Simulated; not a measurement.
Reaction (formal exchange of groups at a B–C bond): `CBCO` + `[AlH3]` → `OC[BH][AlH2]` + CH₄

Isolated molecules relaxed with PBE0-D4/def2-TZVP; ΔE leaves out vibrations. CBS: MP2 limit from def2 TZ/QZ plus the TZ coupled-cluster correction, frozen cores. This one scheme is used for every species. DFT in def2-TZVPP. B3LYP here is the variant with VWN-RPA as its local correlation; programs differ in this. Each species was taken in one conformer, which may not be the lowest.

`CBCO`:

```xyz
11

C    -1.569   -0.295    0.184
B    -0.200    0.443    0.118
C     1.119   -0.297   -0.234
O     2.323    0.444   -0.271
H    -2.280    0.181   -0.502
H    -1.532   -1.363   -0.038
H    -2.011   -0.160    1.179
H    -0.160    1.627    0.347
H     0.968   -0.798   -1.206
H     1.228   -1.136    0.477
H     2.114    1.355   -0.055
```

`[AlH3]`:

```xyz
4

Al    0.000    0.000    0.000
H    -0.664    0.946    1.086
H    -0.014    0.418   -1.530
H     0.678   -1.363    0.444
```

`OC[BH][AlH2]`:

Z-matrix (Å, degrees):
```
C
B 1 1.553
O 1 1.414 2 114.4
H 1 1.107 2 107.2 3 124.3
H 1 1.107 2 107.4 3 -124.5
Al 2 2.126 1 125.0 3 179.8
H 2 1.203 1 116.7 3 -0.2
H 3 0.960 1 108.9 2 -180.0
H 6 1.595 2 121.3 1 91.0
H 6 1.595 2 121.3 1 -91.5
```

CH₄:

Cartesian coordinates in Å:
```
C 0.000 0.000 0.000
H 0.657 -0.674 0.549
H -0.243 -0.438 -0.968
H 0.503 0.955 -0.149
H -0.916 0.157 0.568
```

| level | ΔE (kJ/mol) |
| --- | --- |
| B2PLYP | 32.8 |
| B3LYP | 30.6 |
| RPA@PBE/def2-TZVPP | 30.9 |
| HF/def2-TZVPP | 36.7 |

Problem. What does CCSD(T)/CBS give? (Best estimate.)

Solution. The calculation gave: +30.8 kJ/mol. The listed levels differ from it by 2.0, -0.2, 0.1, 5.9 kJ/mol.

Problem. What do rigid-rotor, harmonic-oscillator terms from PBE0-D4/def2-TZVP frequencies (298.15 K, 1 bar) make of the CCSD(T)/CBS value? (Best estimate.)

Solution. The calculation gave: ΔZPE = +6.9 kJ/mol, ΔH = +38.8 kJ/mol, ΔS = -5 J/(mol·K), ΔG = +40.4 kJ/mol.

Largest T1 diagnostic among the species: 0.011.

From BLYP to BHLYP (50 % exact exchange), in def2-TZVPP and without D4, ΔE moves by +8.1 kJ/mol. Leaving LDA and LC-ωPBE aside and taking each functional with its dispersion term where it has one, the values, not all of them listed here, spread over 17.6 kJ/mol, from PBE-D4 to B97M-V. LDA lies +8.8 kJ/mol from PBE without D4.

CCSD(T)/CBS has its own doubt, a few kJ/mol and more with outer-core shells, so smaller differences from it don't rank the levels.

Wall times of runs on species here (4 to 11 atoms): PBE-D4/def2-TZVPP single point (4 runs), 0.3 to 3.2 s each; PBE0-D4/def2-TZVPP single point (4 runs), 0.25 to 3.3 s each; LC-wPBE/def2-TZVPP single point (2 runs), 2.9 to 3.3 s each; PBE0-D4/def2-TZVP relaxation (4 runs), 0.85 s to 1.7 min each; CCSD(T)/def2-TZVPP single point (4 runs), 0.55 s to 1.7 min each; PBE0-D4/def2-TZVP vibrational analysis (4 runs), 1.7 s to 2.5 min each. They ran on 2 threads of Arm Neoverse V2 (where recorded). Some hosts were shared, and the program was a development build.
